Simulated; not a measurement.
Th88+, 2 electrons, occupied as [He]. All-electron calculation, scalar-relativistic Kohn-Sham, r2SCAN, spin-polarised, spherical densities, finite nucleus; meta-GGA in the generalised Kohn-Sham scheme; Fermi nuclear charge, rms radius 5.7848 fm. Program: a radial shooting solver on a logarithmic mesh with Libxc functionals.

Radial electron density D(r) = 4 pi r^2 rho(r):

r (bohr)   D(r) (e/bohr)
0.000863           13.59
0.0009274          14.99
0.001005           16.69
0.00108            18.37
0.00116            20.19
0.001247           22.17
0.00134            24.32
0.00144            26.64
0.00156            29.43
0.001676           32.14
0.001802           35.05
0.001936           38.15
0.002081           41.45
0.002254           45.35
0.002422           49.06
0.002603           52.96
0.002797           57.02
0.003006           61.24
0.003256           66.08
0.0035             70.53
0.003761           75.04
0.004042           79.55
0.004343           84.02
0.004705           88.86
0.005056           93.03
0.005434           96.93
0.005839           100.5
0.006275           103.6
0.006744           106.2
0.007306           108.4
0.007851           109.6
0.008437           110.0
0.009067           109.5
0.009744           108.2
0.01056            105.6
0.01134            102.2
0.01219            97.93
0.0131             92.77
0.01408            86.82
0.01525            79.43
0.01639            72.23
0.01761            64.70
0.01893            57.01
0.02034            49.37
0.02204            41.15
0.02368            34.19
0.02545            27.78
0.02735            22.06
0.02939            17.07
0.03158            12.86
0.03421            9.067
0.03677            6.404
0.03951            4.372
0.04246            2.877
0.04563            1.820
0.04943            1.042
0.05312           0.6007
0.05709           0.3298

D(r) has 1 maximum, at r = 0.00844 bohr.

The calculation behind this took 0.03 s of wall time on one thread (processor not recorded).
